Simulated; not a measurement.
Reactions of C2H3ClFNSi (`C[Si](F)(Cl)C#N`).

Computed with an electronic-structure code on PBE0-D4/def2-TZVP structures; ΔE is electronic, products minus reactants. CBS: MP2 limit from def2 TZ/QZ plus the TZ coupled-cluster correction, frozen cores. This one scheme is used for every species. DFT in def2-TZVPP. B3LYP here is the variant with VWN-RPA as its local correlation; programs differ in this. Elements past krypton have def2 core potentials. For Ga, Ge, Se, Y outer-core shells are correlated without core-valence functions, which leaves a few kJ/mol of doubt a bond. Scalar relativity is left out up to krypton. One conformer a species, not always the lowest.

```csv
reaction,CCSD(T)/CBS(def2) (kJ/mol)
`C[Si](F)(Cl)C#N` + `CC[Si]O` → `CC[Si]OC` + `N#C[SiH](F)Cl`,122
`C[Si](F)(Cl)C#N` + `CC[O][GeH]([F])[F]` → `CCO[Si](C)(F)Cl` + `N#[C][GeH]([F])[F]`,-47
`C[Si](F)(Cl)C#N` + `[F][GaH][SeH]` → `N#C[SiH](F)Cl` + `C[Se][GaH][F]`,?
`C[Si](F)(Cl)C#N` + H–F → `C[Si](F)(F)C#N` + HCl,-48
`C[Si](F)(Cl)C#N` + H₂ → `C#N` + `C[SiH](F)Cl`,16
`C[Si](F)(Cl)C#N` + CH₄ → `C[Si](C)(F)C#N` + HCl,94
`C[Si](F)(Cl)C#N` + `O=C=NBCl` → `C[Si](F)(Cl)N=C=O` + `N#CBCl`,-3
`C[Si](F)(Cl)C#N` + `[CH3][Y]([Cl])[Cl]` → `C[Si](Cl)(Cl)C#N` + `[CH3][Y]([F])[Cl]`,?
`C[Si](F)(Cl)C#N` + H₂O → `C[Si](O)(F)Cl` + `C#N`,-82
`C[Si](F)(Cl)C#N` + `C[SiH2]F` → `C[SiH](F)Cl` + `C[SiH](F)C#N`,?
```

Q: Fill in the missing values. (An estimate is asked.)

A: the program gave: `C[Si](F)(Cl)C#N` + `[F][GaH][SeH]` → `N#C[SiH](F)Cl` + `C[Se][GaH][F]`: +67.9 kJ/mol; `C[Si](F)(Cl)C#N` + `[CH3][Y]([Cl])[Cl]` → `C[Si](Cl)(Cl)C#N` + `[CH3][Y]([F])[Cl]`: +47.4 kJ/mol; `C[Si](F)(Cl)C#N` + `C[SiH2]F` → `C[SiH](F)Cl` + `C[SiH](F)C#N`: -8.6 kJ/mol.

Largest T1 diagnostic: 0.016, for `O=C=NBCl`.

Wall times of runs on species here (2 to 15 atoms): PBE0-D4/def2-TZVPP single point (27 runs), 0.05 to 17 s each on 2 to 4 threads, plus one NVIDIA H100 GPU for 3 of the runs; PBE0-D4/def2-TZVP vibrational analysis (25 runs), 0.15 s to 3.7 min each on 2 to 4 threads, plus one NVIDIA H100 GPU for 4 of the runs. They ran on various AMD EPYC and Arm Neoverse processors (where recorded). Some hosts and some GPUs were shared, and the program was a development build.
